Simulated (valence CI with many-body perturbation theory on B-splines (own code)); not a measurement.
Results of a calculation; reference values are marked as such.
Cn XCVIII: input, log and results

The program does CI of the valence electrons with many-body perturbation theory for a frozen closed Dirac-Fock core.

Command, and the settings that its task file holds:

```sh
python run_cv.py task.json out
```

```
atom Cn  Z=112  mass_number=285  rms_radius_fm=6.0716
core [Ne] 3s1
valence 3s2 3p3
avg = 1
basis = S
breit = 1
cap = 10000
capref = 1200
cscale = 1
de = 0.0
dress = 0
eps = 2e-08
extrap = 1
h = 0.27
hh = 1
l2 = 3
lcore = 6
maxit = 60
n2 = 5
natural = 1
nlev = 20
nno = [3, 3, 3, 2, 1]
nroot = 26
nsp = [3, 3, 2, 1, 0]
pt2 = 1
qed = 1
rpa = 1
s1 = 1
s2 = 1
s3 = 1
screen = 1
tol = 2e-05
whole = 1
```

(1) What became of the run, and why?

Answers

(1) It gave no result: the perturbation theory needs a core of closed shells. The program said: "the core must hold closed shells only".
